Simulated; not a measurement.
The numbers below are computed, except where a source is named.
Species: the mendelevium ion Md71+. Configuration: [Ar] 3d10 4s2.

Code: a radial shooting solver on a logarithmic mesh with Libxc functionals. Model: non-relativistic Kohn-Sham, LDA (Slater exchange, Perdew-Wang correlation), spin-unpolarised, spherical densities, point nucleus; relativity is left out, which matters for an element this heavy.

Energy parts (eV):
total: -744199.61
kinetic: 744111.93
electron-nucleus: -1587815.86
Hartree: 107833.02
exchange-correlation: -8328.69

Orbitals (lengths in bohr, moments of r in powers of bohr; r(max) is where P^2 peaks):
| orbital | occ. | eigenvalue (eV) | <r^4> | r(max) |
|---|---|---|---|---|
| 1s | 2 | -126632.5 | 2.251e-07 | 0.009942 |
| 2s | 2 | -26198.15 | 0.00003421 | 0.05358 |
| 2p | 6 | -25593.70 | 0.00002104 | 0.04139 |
| 3s | 2 | -9960.185 | 0.0009609 | 0.1422 |
| 3p | 6 | -9674.678 | 0.0008153 | 0.1327 |
| 3d | 10 | -9155.391 | 0.0004965 | 0.1027 |
| 4s | 2 | -5183.851 | 0.01113 | 0.2850 |
| 4p | 0 | -5053.953 | 0.01052 | 0.2786 |
| 5s | 0 | -3178.181 | 0.07337 | 0.4815 |

The highest occupied level is 4s at -5183.9 eV. For comparison, the ionisation energy in NIST's Atomic Spectra Database is 5930 eV (theoretical). In exact Kohn-Sham theory the highest level is minus the ionisation energy, but local and semilocal functionals leave it too shallow, through self-interaction and a potential that decays too fast; potentials with the right tail come closer. Summed over all electrons, <r^2> = 0.5733 bohr^2, which gives a Langevin (diamagnetic) susceptibility term of -0.454 x 10^-6 cm^3/mol. Virial ratio -V/T = 2.00012. The density falls to 0.001 e/bohr^3 at r = 0.68 bohr. The electron density at the nucleus is 7.47e+05 e/bohr^3.

Time and hardware: the calculation behind this took 0.06 s on one thread (processor not recorded).
